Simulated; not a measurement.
Molecular dynamics of C₄H₁₂FGa

input.yaml

```yaml
crystal:
  periodic: [false, false, false]
  atoms:
    - { symbol: Ga, position_ang: [0.089185, 0.179626, 0.226635] }
    - { symbol: C, position_ang: [0.246062, 0.246492, 2.257227] }
    - { symbol: H, position_ang: [-0.357828, -0.550558, 2.767735] }
    - { symbol: H, position_ang: [1.297719, 0.066637, 2.568849] }
    - { symbol: C, position_ang: [-0.24437, 1.602768, 2.796339] }
    - { symbol: H, position_ang: [-0.178009, 1.673505, 3.903386] }
    - { symbol: H, position_ang: [0.360291, 2.440094, 2.387761] }
    - { symbol: H, position_ang: [-1.299902, 1.801507, 2.515973] }
    - { symbol: C, position_ang: [1.710756, 0.258839, -0.925271] }
    - { symbol: H, position_ang: [1.558924, -0.515819, -1.708142] }
    - { symbol: H, position_ang: [1.639094, 1.219856, -1.48038] }
    - { symbol: C, position_ang: [3.085347, 0.107493, -0.238434] }
    - { symbol: H, position_ang: [3.661863, -0.748055, -0.646196] }
    - { symbol: H, position_ang: [3.71888, 1.00793, -0.375368] }
    - { symbol: H, position_ang: [3.017973, -0.058088, 0.858079] }
    - { symbol: H, position_ang: [-1.367701, 0.440627, -0.354787] }
    - { symbol: F, position_ang: [-0.128972, -2.105097, 0.698242] }
    - { symbol: H, position_ang: [-0.148314, -1.703659, 1.56475] }
basis:
  gaussian: { orbitals: def2-SVP }
hamiltonian:
  xc: pbe
md:
  timestep: 0.5
  n_steps: 200
  ensemble: nve
  temperature: 300.0
  initial_velocities: maxwell_boltzmann
  seed: 4399
```

Run as:

```bash
$ dft run input.yaml --threads 4 --pin off --max-ram 5120MiB --backend cpu --events-out ev --progress --plain --runs-dir out
```

It starts at the highest image of a converged band. Of that band: A structure lower than the last end lies on the path between it and the top, so the climb from that side starts below the end, which may itself be a saddle point or a shallow side well. A vibrational analysis at the climbing image gives one clearly imaginary mode, 228i cm⁻¹: a first-order saddle point.

Output, in part (one step line in 3, the closing report, with atoms numbered from 0):

```
md step     0: t =     0.00 fs  T =   300.0 K  F+E_penalty+E_count = -59409.57443441 eV  E_kin = 0.620448 eV  conserved = -59408.95398641 eV  (29 SCF iters)
md step     3: t =     1.50 fs  T =   236.2 K  F+E_penalty+E_count = -59409.43978974 eV  E_kin = 0.488528 eV  conserved = -59408.95126144 eV  (30 SCF iters)
md step     6: t =     3.00 fs  T =   176.4 K  F+E_penalty+E_count = -59409.31458520 eV  E_kin = 0.364823 eV  conserved = -59408.94976186 eV  (30 SCF iters)
md step     9: t =     4.50 fs  T =   206.1 K  F+E_penalty+E_count = -59409.37846557 eV  E_kin = 0.426188 eV  conserved = -59408.95227752 eV  (30 SCF iters)
md step    12: t =     6.00 fs  T =   191.5 K  F+E_penalty+E_count = -59409.34885288 eV  E_kin = 0.396030 eV  conserved = -59408.95282287 eV  (30 SCF iters)
md step    15: t =     7.50 fs  T =   123.7 K  F+E_penalty+E_count = -59409.20538126 eV  E_kin = 0.255828 eV  conserved = -59408.94955367 eV  (31 SCF iters)
md step    18: t =     9.00 fs  T =   153.2 K  F+E_penalty+E_count = -59409.26855785 eV  E_kin = 0.316865 eV  conserved = -59408.95169305 eV  (29 SCF iters)
md step    21: t =    10.50 fs  T =   189.1 K  F+E_penalty+E_count = -59409.34346109 eV  E_kin = 0.391127 eV  conserved = -59408.95233438 eV  (30 SCF iters)
md step    24: t =    12.00 fs  T =   173.6 K  F+E_penalty+E_count = -59409.31062269 eV  E_kin = 0.359134 eV  conserved = -59408.95148844 eV  (32 SCF iters)
md step    27: t =    13.50 fs  T =   157.0 K  F+E_penalty+E_count = -59409.27559866 eV  E_kin = 0.324696 eV  conserved = -59408.95090220 eV  (30 SCF iters)
md step    30: t =    15.00 fs  T =   165.7 K  F+E_penalty+E_count = -59409.29499097 eV  E_kin = 0.342775 eV  conserved = -59408.95221605 eV  (30 SCF iters)
md step    33: t =    16.50 fs  T =   158.7 K  F+E_penalty+E_count = -59409.27917210 eV  E_kin = 0.328121 eV  conserved = -59408.95105124 eV  (30 SCF iters)
md step    36: t =    18.00 fs  T =   162.5 K  F+E_penalty+E_count = -59409.28870348 eV  E_kin = 0.336026 eV  conserved = -59408.95267732 eV  (30 SCF iters)
md step    39: t =    19.50 fs  T =   125.8 K  F+E_penalty+E_count = -59409.21065798 eV  E_kin = 0.260134 eV  conserved = -59408.95052426 eV  (30 SCF iters)
md step    42: t =    21.00 fs  T =   139.8 K  F+E_penalty+E_count = -59409.23969853 eV  E_kin = 0.289080 eV  conserved = -59408.95061857 eV  (30 SCF iters)
md step    45: t =    22.50 fs  T =   200.0 K  F+E_penalty+E_count = -59409.36675452 eV  E_kin = 0.413732 eV  conserved = -59408.95302296 eV  (29 SCF iters)
md step    48: t =    24.00 fs  T =   176.3 K  F+E_penalty+E_count = -59409.31693010 eV  E_kin = 0.364680 eV  conserved = -59408.95225023 eV  (30 SCF iters)
md step    51: t =    25.50 fs  T =   135.1 K  F+E_penalty+E_count = -59409.22887311 eV  E_kin = 0.279420 eV  conserved = -59408.94945263 eV  (30 SCF iters)
md step    54: t =    27.00 fs  T =   191.5 K  F+E_penalty+E_count = -59409.34949891 eV  E_kin = 0.396089 eV  conserved = -59408.95341031 eV  (30 SCF iters)
md step    57: t =    28.50 fs  T =   168.7 K  F+E_penalty+E_count = -59409.30079156 eV  E_kin = 0.348909 eV  conserved = -59408.95188253 eV  (30 SCF iters)
md step    60: t =    30.00 fs  T =   121.0 K  F+E_penalty+E_count = -59409.20008444 eV  E_kin = 0.250260 eV  conserved = -59408.94982396 eV  (29 SCF iters)
md step    63: t =    31.50 fs  T =   163.4 K  F+E_penalty+E_count = -59409.28953308 eV  E_kin = 0.337871 eV  conserved = -59408.95166185 eV  (30 SCF iters)
md step    66: t =    33.00 fs  T =   199.8 K  F+E_penalty+E_count = -59409.36603753 eV  E_kin = 0.413271 eV  conserved = -59408.95276603 eV  (30 SCF iters)
md step    69: t =    34.50 fs  T =   189.5 K  F+E_penalty+E_count = -59409.34283315 eV  E_kin = 0.391850 eV  conserved = -59408.95098290 eV  (30 SCF iters)
md step    72: t =    36.00 fs  T =   202.1 K  F+E_penalty+E_count = -59409.37019868 eV  E_kin = 0.417966 eV  conserved = -59408.95223312 eV  (30 SCF iters)
md step    75: t =    37.50 fs  T =   188.5 K  F+E_penalty+E_count = -59409.34101933 eV  E_kin = 0.389788 eV  conserved = -59408.95123146 eV  (30 SCF iters)
md step    78: t =    39.00 fs  T =   184.8 K  F+E_penalty+E_count = -59409.33364065 eV  E_kin = 0.382127 eV  conserved = -59408.95151369 eV  (30 SCF iters)
md step    81: t =    40.50 fs  T =   175.9 K  F+E_penalty+E_count = -59409.31617749 eV  E_kin = 0.363794 eV  conserved = -59408.95238360 eV  (30 SCF iters)
md step    84: t =    42.00 fs  T =   132.1 K  F+E_penalty+E_count = -59409.22350012 eV  E_kin = 0.273209 eV  conserved = -59408.95029114 eV  (30 SCF iters)
md step    87: t =    43.50 fs  T =   164.8 K  F+E_penalty+E_count = -59409.29236966 eV  E_kin = 0.340773 eV  conserved = -59408.95159622 eV  (30 SCF iters)
md step    90: t =    45.00 fs  T =   206.3 K  F+E_penalty+E_count = -59409.38001707 eV  E_kin = 0.426759 eV  conserved = -59408.95325815 eV  (29 SCF iters)
md step    93: t =    46.50 fs  T =   164.7 K  F+E_penalty+E_count = -59409.29092031 eV  E_kin = 0.340676 eV  conserved = -59408.95024472 eV  (30 SCF iters)
md step    96: t =    48.00 fs  T =   187.1 K  F+E_penalty+E_count = -59409.33779667 eV  E_kin = 0.386904 eV  conserved = -59408.95089298 eV  (30 SCF iters)
md step    99: t =    49.50 fs  T =   238.6 K  F+E_penalty+E_count = -59409.44712934 eV  E_kin = 0.493501 eV  conserved = -59408.95362784 eV  (30 SCF iters)
md step   102: t =    51.00 fs  T =   193.2 K  F+E_penalty+E_count = -59409.35018150 eV  E_kin = 0.399498 eV  conserved = -59408.95068354 eV  (30 SCF iters)
md step   105: t =    52.50 fs  T =   184.7 K  F+E_penalty+E_count = -59409.33348022 eV  E_kin = 0.382071 eV  conserved = -59408.95140873 eV  (30 SCF iters)
md step   108: t =    54.00 fs  T =   204.0 K  F+E_penalty+E_count = -59409.37385439 eV  E_kin = 0.421803 eV  conserved = -59408.95205180 eV  (30 SCF iters)
md step   111: t =    55.50 fs  T =   195.4 K  F+E_penalty+E_count = -59409.35536695 eV  E_kin = 0.404089 eV  conserved = -59408.95127836 eV  (30 SCF iters)
md step   114: t =    57.00 fs  T =   199.4 K  F+E_penalty+E_count = -59409.36384925 eV  E_kin = 0.412424 eV  conserved = -59408.95142534 eV  (30 SCF iters)
md step   117: t =    58.50 fs  T =   206.8 K  F+E_penalty+E_count = -59409.37990159 eV  E_kin = 0.427631 eV  conserved = -59408.95227032 eV  (31 SCF iters)
md step   120: t =    60.00 fs  T =   199.2 K  F+E_penalty+E_count = -59409.36252683 eV  E_kin = 0.411945 eV  conserved = -59408.95058211 eV  (30 SCF iters)
md step   123: t =    61.50 fs  T =   228.8 K  F+E_penalty+E_count = -59409.42646538 eV  E_kin = 0.473215 eV  conserved = -59408.95325003 eV  (30 SCF iters)
md step   126: t =    63.00 fs  T =   188.9 K  F+E_penalty+E_count = -59409.34204731 eV  E_kin = 0.390729 eV  conserved = -59408.95131869 eV  (30 SCF iters)
md step   129: t =    64.50 fs  T =   156.7 K  F+E_penalty+E_count = -59409.27403533 eV  E_kin = 0.324009 eV  conserved = -59408.95002596 eV  (30 SCF iters)
md step   132: t =    66.00 fs  T =   202.8 K  F+E_penalty+E_count = -59409.37193532 eV  E_kin = 0.419497 eV  conserved = -59408.95243789 eV  (30 SCF iters)
md step   135: t =    67.50 fs  T =   200.8 K  F+E_penalty+E_count = -59409.36791559 eV  E_kin = 0.415242 eV  conserved = -59408.95267310 eV  (30 SCF iters)
md step   138: t =    69.00 fs  T =   165.1 K  F+E_penalty+E_count = -59409.29107113 eV  E_kin = 0.341527 eV  conserved = -59408.94954436 eV  (30 SCF iters)
md step   141: t =    70.50 fs  T =   223.6 K  F+E_penalty+E_count = -59409.41556084 eV  E_kin = 0.462422 eV  conserved = -59408.95313865 eV  (30 SCF iters)
md step   144: t =    72.00 fs  T =   218.7 K  F+E_penalty+E_count = -59409.40434635 eV  E_kin = 0.452276 eV  conserved = -59408.95207075 eV  (30 SCF iters)
md step   147: t =    73.50 fs  T =   175.8 K  F+E_penalty+E_count = -59409.31423437 eV  E_kin = 0.363682 eV  conserved = -59408.95055285 eV  (30 SCF iters)
md step   150: t =    75.00 fs  T =   179.5 K  F+E_penalty+E_count = -59409.32310707 eV  E_kin = 0.371256 eV  conserved = -59408.95185156 eV  (30 SCF iters)
md step   153: t =    76.50 fs  T =   165.2 K  F+E_penalty+E_count = -59409.29388505 eV  E_kin = 0.341660 eV  conserved = -59408.95222530 eV  (30 SCF iters)
md step   156: t =    78.00 fs  T =   132.6 K  F+E_penalty+E_count = -59409.22514525 eV  E_kin = 0.274147 eV  conserved = -59408.95099843 eV  (30 SCF iters)
md step   159: t =    79.50 fs  T =   127.7 K  F+E_penalty+E_count = -59409.21649063 eV  E_kin = 0.264204 eV  conserved = -59408.95228645 eV  (30 SCF iters)
md step   162: t =    81.00 fs  T =   101.0 K  F+E_penalty+E_count = -59409.15958554 eV  E_kin = 0.208934 eV  conserved = -59408.95065162 eV  (31 SCF iters)
md step   165: t =    82.50 fs  T =   119.5 K  F+E_penalty+E_count = -59409.19850551 eV  E_kin = 0.247154 eV  conserved = -59408.95135148 eV  (30 SCF iters)
md step   168: t =    84.00 fs  T =   143.9 K  F+E_penalty+E_count = -59409.25052615 eV  E_kin = 0.297653 eV  conserved = -59408.95287295 eV  (30 SCF iters)
md step   171: t =    85.50 fs  T =   103.9 K  F+E_penalty+E_count = -59409.16547461 eV  E_kin = 0.214925 eV  conserved = -59408.95054959 eV  (30 SCF iters)
md step   174: t =    87.00 fs  T =   120.3 K  F+E_penalty+E_count = -59409.20016065 eV  E_kin = 0.248806 eV  conserved = -59408.95135497 eV  (30 SCF iters)
md step   177: t =    88.50 fs  T =   154.0 K  F+E_penalty+E_count = -59409.27183697 eV  E_kin = 0.318583 eV  conserved = -59408.95325411 eV  (30 SCF iters)
md step   180: t =    90.00 fs  T =   104.4 K  F+E_penalty+E_count = -59409.16631956 eV  E_kin = 0.215903 eV  conserved = -59408.95041666 eV  (30 SCF iters)
md step   183: t =    91.50 fs  T =   113.3 K  F+E_penalty+E_count = -59409.18488731 eV  E_kin = 0.234322 eV  conserved = -59408.95056521 eV  (31 SCF iters)
md step   186: t =    93.00 fs  T =   170.8 K  F+E_penalty+E_count = -59409.30668082 eV  E_kin = 0.353238 eV  conserved = -59408.95344254 eV  (29 SCF iters)
md step   189: t =    94.50 fs  T =   146.7 K  F+E_penalty+E_count = -59409.25421243 eV  E_kin = 0.303472 eV  conserved = -59408.95074036 eV  (30 SCF iters)
md step   192: t =    96.00 fs  T =   151.7 K  F+E_penalty+E_count = -59409.26558442 eV  E_kin = 0.313706 eV  conserved = -59408.95187820 eV  (30 SCF iters)
md step   195: t =    97.50 fs  T =   159.1 K  F+E_penalty+E_count = -59409.28097790 eV  E_kin = 0.329120 eV  conserved = -59408.95185748 eV  (30 SCF iters)
md step   198: t =    99.00 fs  T =   145.1 K  F+E_penalty+E_count = -59409.25121830 eV  E_kin = 0.300026 eV  conserved = -59408.95119231 eV  (29 SCF iters)
md step   200: t =   100.00 fs  T =   145.0 K  F+E_penalty+E_count = -59409.25133609 eV  E_kin = 0.299800 eV  conserved = -59408.95153635 eV  (30 SCF iters)
Total energy: -59409.25137933 eV, -2183.2497191534 hartree
Atom 0 at     0.061611     0.187087     0.249209 Å, force    -0.706596     0.053657     0.229284 eV/Å
Atom 1 at     0.098158     0.357497     2.275188 Å, force     0.258914     0.246978    -0.329103 eV/Å
Atom 2 at    -0.758220    -0.146934     2.730313 Å, force    -0.725277    -0.349802    -0.072654 eV/Å
Atom 3 at     0.940439    -0.198281     2.731790 Å, force     0.467942     0.165557    -0.090576 eV/Å
Atom 4 at     0.048338     1.813800     2.782468 Å, force    -0.167673    -0.540986     0.608754 eV/Å
Atom 5 at     0.262897     1.829305     3.874724 Å, force    -0.203176     0.171081    -0.004200 eV/Å
Atom 6 at     0.757250     2.505140     2.342687 Å, force     0.829824     0.346346    -0.528268 eV/Å
Atom 7 at    -0.931103     2.291462     2.607736 Å, force    -0.285772    -0.099069     0.055316 eV/Å
Atom 8 at     1.646562    -0.015745    -0.898159 Å, force     0.048048    -0.064386    -0.150388 eV/Å
Atom 9 at     1.562985    -1.045988    -1.327656 Å, force     0.228596     0.337472    -0.101047 eV/Å
Atom 10 at     1.627481     0.725298    -1.735530 Å, force    -0.233089    -0.303206     0.120519 eV/Å
Atom 11 at     2.898139     0.212388    -0.058078 Å, force     0.876351     0.245942    -0.028929 eV/Å
Atom 12 at     3.762409     0.600654    -0.674986 Å, force    -0.401986    -0.020905     0.439330 eV/Å
Atom 13 at     2.672363     0.924456     0.775152 Å, force     0.455215     0.033329    -0.256490 eV/Å
Atom 14 at     3.303068    -0.693755     0.438508 Å, force    -0.204454    -0.163898     0.010007 eV/Å
Atom 15 at    -1.315806     0.594387    -0.454842 Å, force    -0.087411    -0.110876     0.073594 eV/Å
Atom 16 at     0.025049    -2.219476     0.446373 Å, force     0.472500    -0.647938     2.020463 eV/Å
Atom 17 at     0.293791    -2.487383     1.358574 Å, force    -0.621956     0.700702    -1.995612 eV/Å
Dipole moment:     0.194936    -0.432085     0.402296 e Å
```

All steps were run. The conserved energy stayed within 0.26 meV per atom of its start (net change 0.14 meV per atom), so the integration is sound. A run of 0.1 ps of so small a system gives no equilibrium averages. The orbitals stay closed-shell, which can raise the energy where a bond breaks towards radicals; this wasn't checked here.

Between its relaxed ends the band would form Ga1–F17, C2–H18 and break Ga1–C2, F17–H18. These pairs go: Ga1–F17 2.34 → 2.41 Å, C2–H18 2.11 → 3.00 Å, Ga1–C2 2.04 → 2.03 Å, F17–H18 0.96 → 0.99 Å. In the last frame they stand as before the step (other bonds may differ from the relaxed reactants and products). It ends as C4H11Ga + FH. Pairs count as bonded within 1.25 times the sum of covalent radii (0.12 Å more for H–H).

Last frame:

```xyz
18
Properties=species:S:1:pos:R:3
Ga 0.062 0.187 0.249
C 0.098 0.357 2.275
H -0.758 -0.147 2.730
H 0.940 -0.198 2.732
C 0.048 1.814 2.783
H 0.263 1.829 3.875
H 0.757 2.505 2.343
H -0.931 2.292 2.608
C 1.647 -0.016 -0.898
H 1.563 -1.046 -1.328
H 1.627 0.725 -1.736
C 2.898 0.212 -0.058
H 3.762 0.601 -0.675
H 2.672 0.924 0.775
H 3.303 -0.694 0.439
H -1.316 0.594 -0.455
F 0.025 -2.220 0.446
H 0.294 -2.487 1.359
```

Time of the run: 13 min on 4 threads of Arm Neoverse N1, on a shared host, peak memory 0.25 GiB.
